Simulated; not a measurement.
Results of a calculation; reference values are marked as such.
The mean radii <r> (bohr) of the occupied orbitals of an atom or ion are listed with their occupations. Level of theory: non-relativistic Kohn-Sham, SCAN, spin-polarised, spherical densities, point nucleus; meta-GGA in the generalised Kohn-Sham scheme (a radial shooting solver on a logarithmic mesh with Libxc functionals).

| orbital | occ. | <r> |
|---|---|---|
| 1s up | 1 | 0.01558 |
| 1s down | 1 | 0.01558 |
| 2s up | 1 | 0.06505 |
| 2s down | 1 | 0.06504 |
| 2p up | 3 | 0.05483 |
| 2p down | 3 | 0.05483 |
| 3s up | 1 | 0.1604 |
| 3s down | 1 | 0.1602 |
| 3p up | 3 | 0.1520 |
| 3p down | 3 | 0.1517 |
| 3d up | 5 | 0.1315 |
| 3d down | 5 | 0.1313 |
| 4s up | 1 | 0.3252 |
| 4s down | 1 | 0.3261 |
| 4p up | 3 | 0.3220 |
| 4p down | 3 | 0.3229 |
| 4d up | 5 | 0.3119 |
| 4d down | 5 | 0.3130 |
| 4f up | 7 | 0.2860 |
| 5d up | 1 | 0.5850 |

Name the element and its charge. Open shells, if any, are filled with parallel spins first.

Answer. Z = 97, berkelium, charge +43: Bk43+ in [Kr] 4d10 4f7 5d1. The 1s radius gives Z: for a bare nucleus <r> = 1.5/Z, 0.01546 bohr for Z = 97, and screening makes it slightly larger (0.01558 here). The occupations add up to 54, and the charge is Z minus that.

Run time: the calculation behind this took 0.15 s (wall time) on one thread (processor not recorded).
